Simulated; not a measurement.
This singlet lies 0.35 eV below the relaxed triplet at the level frozen-core CCSD(T)/aug-cc-pVTZ // B3LYP-D3(BJ)/def2-SVPD.

Species: H3BFSi, SMILES `F[B-][SiH3]` (lower singlet) (charge -1, multiplicity 1), formula H$_{3}$BFSi.

Task: How many basis functions does frozen-core CCSD(T)/aug-cc-pVTZ // B3LYP-D3(BJ)/def2-SVPD run with an electronic-structure code use, how many core orbitals are frozen, and how many electrons are correlated?

Result: 211 basis functions and 7 frozen orbitals, which leaves 18 correlated electrons. Core time is of the order of minutes.
